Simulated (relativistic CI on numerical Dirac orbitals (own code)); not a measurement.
## Fr L: q coefficients and field-shift factors

These numbers are calculated, not measured: Dirac-Coulomb-Breit CI, orbitals from a KLI potential per configuration, derivatives by finite differences, unscaled Slater integrals, QED left out (own radial code, finite nucleus).

Configurations in the expansion (outside the closed core [Ar] 3d10): 4s2 4p6 4d2, 4s2 4p6 4d 4f, 4s2 4p5 4d3, 4s 4p6 4d2 4f, 4s2 4p6 4f 5s, 4s2 4p6 4f2, 4s 4p6 4f3, 4p6 4d4, 4p5 4d5. Double excitations out of closed p, d and f shells are left out; levels of such configurations are missing from the list, as are those of other unlisted configurations, and high levels can miss mixing partners.

With x = (α/α₀)² − 1 an excitation energy changes as ω = ω₀ + qx; K = 2q/ω₀ is the relative enhancement. Terms are leading LS components, so labels can repeat. The field-shift factor is F = δν/δ⟨r²⟩ for the transition from the lowest level.

Lowest level 4s2 4p6 4d2 3F_2.

```
            Level  ω₀ (cm⁻¹)  q (cm⁻¹)      K  F (GHz/fm²)
 4s2 4p6 4d2 3P_0      88914      7310  0.164        0.802
 4s2 4p6 4d2 3F_3     345578    369200   2.14           20
 4s2 4p6 4d2 3P_2     386451    368600   1.91         20.6
 4s2 4p6 4d2 3P_1     402038    371100   1.85         20.9
 4s2 4p6 4d2 1G_4     404202    371900   1.84         20.9
 4s2 4p6 4d2 3F_4     724996    736300   2.03         40.4
 4s2 4p6 4d2 1D_2     755887    740500   1.96           41
 4s2 4p6 4d2 1S_0     846448    737100   1.74         40.8
4s2 4p5 4d3 3D°_2    1651266    113400  0.137         27.5
4s2 4p5 4d3 5D°_1    1674596    127500  0.152         29.6
4s2 4p5 4d3 5D°_0    1689600    114000  0.135         30.5
4s2 4p5 4d3 3F°_3    1703079    111600  0.131         26.6
4s2 4p5 4d3 5F°_3    1951891    474700  0.486         46.1
4s2 4p5 4d3 5S°_2    1977665    479400  0.485         46.2
4s2 4p5 4d3 5G°_4    1980912    478100  0.483         45.5
4s2 4p5 4d3 5D°_2    2002076    484200  0.484         49.3
4s2 4p5 4d3 5D°_1    2009180    479000  0.477           48
4s2 4p5 4d3 3G°_5    2019024    478600  0.474         45.4
4s2 4p5 4d3 3P°_0    2022447    472700  0.467         48.2
4s2 4p5 4d3 3G°_3    2022726    479000  0.474           49
4s2 4p5 4d3 3F°_4    2024228    474900  0.469         48.9
4s2 4p5 4d3 3H°_6    2027712    470300  0.464         43.9
4s2 4p5 4d3 3G°_4    2059537    476900  0.463         47.7
```

At this charge energies of transitions that change n are usually good to better than 1 %, and those within a shell (Δn = 0) to a few per cent.
